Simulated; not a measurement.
Consider the formal exchange of groups at a Te–Ge bond: `C=C[Te][GeH3]` + `C=C` → `C=C[Te]C=C` + GeH₄.

Computed with an electronic-structure code on PBE0-D4/def2-TZVP structures; ΔE is electronic, products minus reactants. CBS: MP2 limit from def2 TZ/QZ plus the TZ coupled-cluster correction, frozen cores. This one scheme is used for every species. DFT in def2-TZVPP. B3LYP here is the variant with VWN-RPA as its local correlation; programs differ in this. HSE06 is defined as in plane-wave codes. def2 core potentials past Kr. For Ge, Te outer-core shells are correlated without core-valence functions, which leaves a few kJ/mol of doubt a bond. Scalar relativity is left out up to krypton. One conformer a species, not always the lowest.

```tsv
level	ΔE (kJ/mol)	difference from CCSD(T)/CBS
LDA (SPW92)	80.2	-12.8
PBE-D4	86.7	-6.3
revPBE-D4	83.2	-9.8
r2SCAN-D4	88.4	-4.6
B97M-V	81.5	-11.5
B3LYP-D4	92.5	-0.5
r2SCANh-D4	91.5	-1.5
HSE06-D4	94.4	1.4
BHLYP-D4	101.9	8.9
CAM-B3LYP-D4	92.3	-0.7
ωB97X-V	93.5	0.5
ωB97M-V	95.3	2.3
B2PLYP	92.9	-0.1
PBE-QIDH	96.2	3.2
revPBE	88.3	-4.7
BLYP	87.9	-5.1
r2SCAN	88.6	-4.4
PBE0	94.5	1.5
B3LYP	93.3	0.3
r2SCANh	91.7	-1.3
r2SCAN0	96.0	3.0
HSE06	94.5	1.5
CAM-B3LYP	92.3	-0.7
LC-ωPBE	92.6	-0.4
RPA@PBE/def2-TZVPP	85.9	-7.1
HF/def2-SVP	113.8	20.8
MP2/def2-SVP	98.7	5.7
CCSD/def2-SVP	101.0	8.0
CCSD(T)/def2-SVP	98.2	5.2
HF/def2-TZVPP	110.0	17.0
MP2/def2-TZVPP	91.4	-1.6
SCS-MP2/def2-TZVPP	91.1	-1.9
CCSD/def2-TZVPP	93.7	0.7
CCSD(T)/def2-TZVPP	90.4	-2.6
HF/def2-QZVPP	108.6	15.6
MP2/def2-QZVPP	92.4	-0.6
SCS-MP2/def2-QZVPP	92.0	-1.0
HF/CBS(def2)	108.4	15.4
MP2/CBS(def2)	94.0	1.0
CCSD/CBS(def2)	96.3	3.3
CCSD(T)/CBS	93.0	0
```

Largest T1 diagnostic among the species: 0.012.

In def2-TZVPP, CCSD(T) changes the Hartree–Fock value by −19.6 kJ/mol (the triples alone add −3.3 kJ/mol) and MP2 changes it by −18.6 kJ/mol. From PBE to PBE0 (25 % exact exchange), in def2-TZVPP and without D4, ΔE moves by +7.4 kJ/mol.

CCSD(T)/CBS has its own doubt, a few kJ/mol and more with outer-core shells, so smaller differences from it don't rank the levels.

Wall times of runs on species here (5 to 11 atoms): revPBE-D4/def2-TZVPP single point (4 runs), 0.45 to 2.5 s each; B3LYP-D4/def2-TZVPP single point (4 runs), 0.85 to 6.5 s each; B97M-V/def2-TZVPP single point (4 runs), 1.6 to 13 s each; CCSD(T)/def2-TZVPP single point (4 runs), 2.7 s to 5.6 min each. They ran on 2 to 4 threads of various AMD EPYC and Arm Neoverse processors (where recorded). Some hosts were shared with other jobs. The program was a development build.
